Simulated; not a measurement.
`[SiH3]O[CH2][SnH3]` + `O[SiH2][SiH3]` → `[SiH3]O[SiH2][SiH3]` + `O[CH2][SnH3]`  (ligand exchange at the Si–O bond)

Calculated with an electronic-structure code (gas phase, PBE0-D4/def2-TZVP geometries, no zero-point term in ΔE). CBS: MP2 limit from def2 TZ/QZ plus the TZ coupled-cluster correction, frozen cores. Functionals use def2-TZVPP. def2 core potentials past Kr. For Sn outer-core shells are correlated without core-valence functions, which leaves a few kJ/mol of doubt a bond. Each species was taken in one conformer, which may not be the lowest.

```tsv
level	ΔE (kJ/mol)
r2SCAN-D4	-17.7
PBE-QIDH	-17.7
revPBE	-15.7
BLYP	-16.3
r2SCAN	-17.5
PBE0	-17.4
CCSD/def2-TZVPP	-18.1
SCS-MP2/def2-QZVPP	-17.9
```

(1) What does CCSD(T)/CBS give? (An estimate is asked.)

Largest T1 diagnostic among the species: 0.013.

## Answers

(1) Computed: -17.7 kJ/mol. The listed levels differ from it by 0.0, 0.0, 2.0, 1.4, 0.2, 0.3, -0.4, -0.2 kJ/mol.

From BLYP to BHLYP (50 % exact exchange), in def2-TZVPP and without D4, ΔE moves by −3.7 kJ/mol. Leaving LDA and LC-ωPBE aside and taking each functional with its dispersion term where it has one, the values, not all of them listed here, spread over 5.5 kJ/mol, from BHLYP-D4 to revPBE-D4.

CCSD(T)/CBS has its own doubt, a few kJ/mol and more with outer-core shells, so smaller differences from it don't rank the levels.

Wall-clock times of runs on species here (9 to 12 atoms): revPBE-D4/def2-TZVPP single point (4 runs), 1.6 to 1.9 s each; PBE0-D4/def2-TZVP vibrational analysis (4 runs), 80 s to 2.3 min each. They ran on 2 to 4 threads of various AMD EPYC and Intel Xeon processors (where recorded). Some hosts were shared with other jobs. The program was a development build.
